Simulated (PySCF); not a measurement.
# Two probes of the same atoms: core binding energy and nuclear shielding

Compound: C₆H₉NS.
SMILES with atom numbers: `[CH3:1][CH:2]([CH3:3])[c:4]1[cH:5][cH:6][s:7][n:8]1`

Binding energies: PySCF, delta-SCF UKS SCAN, pcX-2 on the ionised atom, pcseg-1 elsewhere, spin-free X2C. Shieldings: GIAO HF/pcSseg-1, non-relativistic, same geometry.

| atom | C 1s (eV) |
| --- | --- |
| C1 | 290.54 |
| C2 | 290.74 |
| C4 | 291.20 |
| C5 | 290.46 |
| C6 | 291.01 |

Task: What are the absolute isotropic shieldings of these atoms?

Result: 
```tsv
atom	environment	C 1s (eV)	isotropic shielding (ppm)
C5	aromatic CH carbon	290.46	68.1
C1	methyl carbon	290.54	167.9
C2	benzylic-type carbon	290.74	159.7
C6	aromatic CH next to a ring sulfur	291.01	23.1
C4	substituted aromatic carbon	291.20	3.5
```

Task: Among the listed atoms, is the one with the highest binding energy also the least shielded?

Result: Yes: C4 has both (291.20 eV, 3.5 ppm).

By binding energy: C5 < C1 < C2 < C6 < C4. By shielding: C4 < C6 < C5 < C2 < C1.

Of atoms equivalent by bonding only the ionised one is listed; its partners' own values can differ in this conformer. One conformer (not necessarily the lowest) at the PBE0-D3(BJ)/def2-SVP geometry, without solvent, vibrations or thermal averaging.

The values belong to the conformer `[CH3:1][CH:2]([CH3:3])[c:4]1[cH:5][cH:6][s:7][n:8]1`: C1–C2–C4–C5 -63°.

Cost: of two timed runs behind this (inputs of 17 atoms), the shorter took 13 s of wall time and the longer 93 s, on one thread (processor not recorded). Of these: HF/pcSseg-1 NMR shielding, 13 s.
